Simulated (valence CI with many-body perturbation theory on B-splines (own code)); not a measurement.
## Es⁷⁵⁺: key properties

Level of theory: configuration interaction combined with many-body perturbation theory (CI+MBPT): six valence electrons over a frozen Dirac-Fock core [Ar], radial functions for each j: 7 s, 7 p, 8 d, 6 f, 4 g, 1 h, with the one-electron correlation potential Σ1, the two-electron term Σ2, the three-electron term Σ3, Breit, model QED; selected CI, second order for the rest, scaled by the run's own slope (own B-spline code, finite nucleus).

No measured spectrum was set against this ion. As an estimate, large intervals hold to a few tenths of a per cent, small ones and those within an open d or f shell to about a per cent. Among the levels kept, up to 590 cm⁻¹ of a level comes from second order outside the variational space, and about a tenth of that is noise between levels of different J, which matters for small intervals. The list stops below the first excitations out of the core. Only levels of the ground parity were solved; by the run's estimate the other parity begins above the list, which can be wrong where configurations are misplaced.

Levels are named by their leading jj configuration (3d3/2^4 stands for four electrons in 3d with j = 3/2), which in mixed levels can hold well under half, so a name can repeat and another be missing.

Rates and lifetimes use the calculated energies. Strong lines usually hold to 10 to 20 %, long lifetimes can be off by a factor of two.

(1) What is the ground level?

(2) How well does LS coupling describe the low levels?

(3) What is the ionisation energy?

(4) Name the longest-lived excited levels whose lifetime is computed, and their main decay.

## Answers

(1) (3d3/2^4 3d5/2^2) J=4, composition 43 % 3d6 3F + 23 % 3d6 5D + 17 % 3d6 1G, g = 1.194.

(2) Among the lowest 15 levels the leading LS term, summed over configurations, holds 50 % on average. For single configurations the figures are 50 % in LS and 100 % in jj coupling. Terms mix most in the J = 2 level at 317.54 eV, where the leading one holds 32 %.

(3) 9722.1 eV; NIST lists 9720 ± 100 eV (theoretical).

(4) (3d3/2^4 3d5/2^2) J=2 at 12.93 eV lives 12.8 s, mostly by E2 to (3d3/2^4 3d5/2^2) J=4; (3d3/2^4 3d5/2^2) J=0 at 43.67 eV lives 43.2 ms, mostly by E2 to (3d3/2^4 3d5/2^2) J=2; (3d3/2^3 3d5/2^3) J=6 at 277.07 eV lives 86.5 μs, mostly by E2 to (3d3/2^4 3d5/2^2) J=4.

Cost: the run behind this took 3.1 min of wall time on one thread of Intel Xeon at 2.3 GHz. The host was shared with other jobs, which can slow a run.
